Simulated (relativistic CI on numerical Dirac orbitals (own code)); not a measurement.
## Line list: Electric-dipole lines, Pa6+

These numbers are calculated, not measured: Dirac-Coulomb-Breit CI, orbitals from a KLI potential per configuration, a model potential for QED, unscaled Slater integrals (own radial code, finite nucleus).

Configurations in the expansion (outside the closed core [Xe] 4f14): 5d10.6s2.6p5, 5d10.6s.6p6, 5d10.6s2.6p4.6d, 5d10.6s2.6p4.5f, 5d10.6s2.6p4.6f, 5d10.6s.6p5.6d, 5d10.6s2.6p3.5f.6d, 5d10.6s2.6p4.7s, 5d10.6s2.6p4.6g, 5d10.6s2.6p4.7p, 5d10.6s.6p5.5f, 5d10.6s.6p4.5f2, 5d10.6s.6p5.6f, 5d10.6s2.6p3.5f.7s, 5d10.6s2.6p4.7d, 5d10.6s2.6p4.8s, 5d10.6p6.5f, 5d9.6s2.6p5.5f, 5d10.6s2.6p3.5f.5g, 5d10.6s.6p5.6g, 5d10.6s2.6p3.6d.6f, 5d10.6s2.6p4.8p, 5d10.6s.6p4.6d2, 5d10.6s2.6p4.5g, 5d10.6p6.7s, 5d10.6s2.6p3.5f.6g, 5d10.6s2.6p3.6f.7s, 5d10.6s2.6p3.6d2, 5d10.6s2.6p2.6d3, 5d10.6s2.6p2.5f.6d2, 5d10.6s2.6p2.6d2.6f, 5d10.6s.6p3.6d3, 5d10.6s2.6p2.6d2.7s, 5d10.6p5.5f2, 5d10.6p4.5f2.6d, 5d10.6p4.5f3, 5d10.6p4.5f2.6f, 5d10.6p4.5f2.7s. Double excitations out of closed p, d and f shells are left out; levels of such configurations are missing from the list, as are those of other unlisted configurations, and high levels can miss mixing partners. These lack a partner that the ground configuration has and come out too high: 5d10.6s2.6p4.6g, 5d10.6s2.6p4.7p, 5d10.6s.6p5.5f, 5d10.6s.6p5.6f, 5d10.6s2.6p4.7d.

```
λ vac (nm)                         Lower                             Upper   A (s⁻¹)  E lower (eV)  E upper (eV)
    31.098   5d10.6s2.6p4.5f 4F°_9/2 [6]   5d10.6s2.6p3.5f.6d 2G_7/2 [398]  2.22e+10       14.7688       54.6380
    31.126   5d10.6s2.6p4.5f 4F°_7/2 [4]   5d10.6s2.6p3.5f.6d 2F_7/2 [382]  1.42e+10       14.2271       54.0598
    31.421   5d10.6s2.6p4.5f 4F°_9/2 [6]   5d10.6s2.6p3.5f.6d 2F_7/2 [387]  1.92e+10       14.7688       54.2278
    32.027   5d10.6s2.6p4.5f 2G°_9/2 [7]   5d10.6s2.6p3.5f.6d 2G_9/2 [381]  1.38e+10       15.3000       54.0120
    32.112   5d10.6s2.6p4.5f 4F°_5/2 [3]      5d10.6s2.6p4.7d 2F_7/2 [331]  1.23e+10       13.9681       52.5775
    32.218   5d10.6s2.6p4.5f 4F°_5/2 [3]   5d10.6s2.6p3.5f.6d 2F_7/2 [327]  2.90e+10       13.9681       52.4506
    32.318   5d10.6s2.6p4.5f 2D°_3/2 [5]   5d10.6s2.6p3.5f.6d 2F_5/2 [342]  2.72e+10       14.4691       52.8326
    32.329   5d10.6s2.6p4.5f 4F°_7/2 [4]      5d10.6s2.6p4.7d 2F_7/2 [331]  2.39e+10       14.2271       52.5775
    32.438   5d10.6s2.6p4.5f 4F°_9/2 [6]   5d10.6s2.6p3.5f.6d 4F_9/2 [347]  2.02e+10       14.7688       52.9910
    32.444  5d10.6s2.6p4.5f 4G°_11/2 [9]  5d10.6s2.6p3.5f.6d 4G_11/2 [371]  3.66e+10       15.4655       53.6803
    32.501   5d10.6s2.6p4.5f 2G°_9/2 [7]   5d10.6s2.6p3.5f.6d 4G_9/2 [363]  3.89e+10       15.3000       53.4476
    32.528   5d10.6s2.6p4.5f 4F°_9/2 [6]   5d10.6s2.6p3.5f.6d 4F_9/2 [344]  1.60e+10       14.7688       52.8844
    32.536   5d10.6s2.6p4.5f 4F°_7/2 [4]   5d10.6s2.6p3.5f.6d 2H_9/2 [322]  1.88e+10       14.2271       52.3344
    32.538  5d10.6s2.6p4.5f 2F°_5/2 [10]   5d10.6s2.6p3.5f.6d 2F_5/2 [390]  3.35e+10       16.2529       54.3577
    32.654  5d10.6s2.6p4.5f 4G°_11/2 [9]  5d10.6s2.6p3.5f.6d 4G_11/2 [362]  4.33e+10       15.4655       53.4350
    32.659   5d10.6s2.6p4.5f 4F°_7/2 [4]   5d10.6s2.6p3.5f.6d 2G_9/2 [319]  2.34e+10       14.2271       52.1909
    32.685   5d10.6s2.6p4.5f 4F°_9/2 [6]      5d10.6s2.6p4.7d 4F_9/2 [337]  2.13e+10       14.7688       52.7013
    32.736   5d10.6s2.6p4.5f 4F°_5/2 [3]   5d10.6s2.6p3.5f.6d 2F_7/2 [308]  1.92e+10       13.9681       51.8418
    32.826   5d10.6s2.6p4.5f 4F°_7/2 [4]   5d10.6s2.6p3.5f.6d 2G_7/2 [312]  1.36e+10       14.2271       51.9976
    32.832   5d10.6s2.6p4.5f 4F°_7/2 [4]   5d10.6s2.6p3.5f.6d 2G_9/2 [311]  1.61e+10       14.2271       51.9901
    32.895   5d10.6s2.6p4.5f 2G°_9/2 [7]   5d10.6s2.6p3.5f.6d 4F_9/2 [347]  1.32e+10       15.3000       52.9910
    32.899   5d10.6s2.6p4.5f 4F°_5/2 [3]   5d10.6s2.6p3.5f.6d 2F_5/2 [302]  2.42e+10       13.9681       51.6543
    32.908   5d10.6s2.6p4.5f 4F°_9/2 [6]  5d10.6s2.6p3.5f.6d 4H_11/2 [326]  3.67e+10       14.7688       52.4447
    32.924   5d10.6s2.6p4.5f 2G°_9/2 [7]  5d10.6s2.6p3.5f.6d 2H_11/2 [346]  4.18e+10       15.3000       52.9582
    32.992      5d10.6s2.6p5 2P°_1/2 [2]      5d10.6s2.6p4.6d 2D_3/2 [173]  4.19e+10        9.8196       47.3998
    33.297  5d10.6s2.6p4.5f 2F°_7/2 [12]   5d10.6s2.6p3.5f.6d 2G_9/2 [384]  2.06e+10       16.9104       54.1457
    33.327      5d10.6s2.6p5 2P°_3/2 [1]       5d10.6s2.6p4.6d 2S_1/2 [60]  8.48e+10        0.0000       37.2028
    33.367  5d10.6s2.6p4.5f 4G°_11/2 [9]  5d10.6s2.6p3.5f.6d 4H_13/2 [335]  3.69e+10       15.4655       52.6235
    33.442   5d10.6s2.6p4.5f 4F°_9/2 [6]  5d10.6s2.6p3.5f.6d 2H_11/2 [309]  2.15e+10       14.7688       51.8434
    33.464      5d10.6s2.6p5 2P°_3/2 [1]       5d10.6s2.6p4.6d 2D_5/2 [59]  6.50e+10        0.0000       37.0495
    33.575      5d10.6s2.6p5 2P°_3/2 [1]       5d10.6s2.6p4.6d 2P_3/2 [58]  6.29e+10        0.0000       36.9275
    34.544  5d10.6s2.6p4.5f 4G°_11/2 [9]  5d10.6s2.6p3.5f.6d 4H_13/2 [292]  9.54e+09       15.4655       51.3572
    37.045      5d10.6s2.6p5 2P°_1/2 [2]      5d10.6s2.6p4.7s 2P_1/2 [127]  3.82e+10        9.8196       43.2879
    37.434      5d10.6s2.6p5 2P°_3/2 [1]       5d10.6s2.6p4.7s 2P_3/2 [45]  1.47e+10        0.0000       33.1204
    40.571   5d10.6s2.6p4.6d 4D_7/2 [19]      5d10.6s.6p5.6d 4F°_9/2 [399]  1.98e+10       24.0853       54.6452
    42.263   5d10.6s2.6p4.6d 4F_9/2 [25]   5d10.6s2.6p3.6d2 2H°_11/2 [388]  1.96e+10       24.9519       54.2880
    42.705      5d10.6s2.6p5 2P°_1/2 [2]       5d10.6s2.6p4.6d 2D_3/2 [68]  1.45e+10        9.8196       38.8522
    42.894   5d10.6s2.6p4.5f 4F°_9/2 [6]  5d10.6s2.6p3.5f.6d 4G_11/2 [136]  1.32e+10       14.7688       43.6733
    42.911  5d10.6s2.6p4.5f 4G°_11/2 [9]  5d10.6s2.6p3.5f.6d 4H_13/2 [144]  1.89e+10       15.4655       44.3590
    43.049   5d10.6s2.6p4.5f 4F°_5/2 [3]   5d10.6s2.6p3.5f.6d 2G_7/2 [119]  1.15e+10       13.9681       42.7690
    43.079   5d10.6s2.6p4.5f 2G°_9/2 [7]      5d10.6s.6p5.5f 4G_11/2 [140]  6.92e+09       15.3000       44.0806
    43.221   5d10.6s2.6p4.5f 4F°_7/2 [4]   5d10.6s2.6p3.5f.6d 2G_9/2 [120]  1.18e+10       14.2271       42.9130
    43.352      5d10.6s2.6p5 2P°_3/2 [1]       5d10.6s2.6p4.6d 2D_5/2 [41]  1.99e+10        0.0000       28.5993
    43.908   5d10.6s2.6p4.5f 2G°_9/2 [7]  5d10.6s2.6p3.5f.6d 2I_11/2 [132]  9.47e+09       15.3000       43.5370
    44.361      5d10.6s2.6p5 2P°_3/2 [1]       5d10.6s2.6p4.6d 2D_3/2 [40]  1.16e+10        0.0000       27.9491
```

Terms are leading LS components. Brackets give the number of a level in order of energy, since labels repeat. The list gives strong lines, with weight on those to low levels, without lines whose two gauges differ by over a factor of 2.5, among the lowest 400 of 10966 levels, so that lines to higher ones, which can be the strongest, are missing. Levels whose partners in the same complex of configurations lie outside the list can be far off, and so can their lines. Rates are taken at the computed energies, electric ones in the length gauge.

At this charge configurations can still be misplaced by up to about 7 % of their energy. Levels and lines within the n = 5 or 6 shells can be off by up to 10 % or somewhat more, and those that change n by about 2 %, since core polarisation is missing. Levels that differ in their count of f electrons can be misplaced by several ten thousand cm⁻¹, since the correlation energy of f electrons is missing or only estimated; rates across such gaps can be off by orders of magnitude.

LS names give the leading component of a level, which can be under half, so a name can repeat, a term be missing and a line seem to break the LS rules.

Timing: the calculation behind this needed 11 s (wall time) on one thread of Intel Xeon 6975P-C (Granite Rapids). The host was shared, so the time is rough.
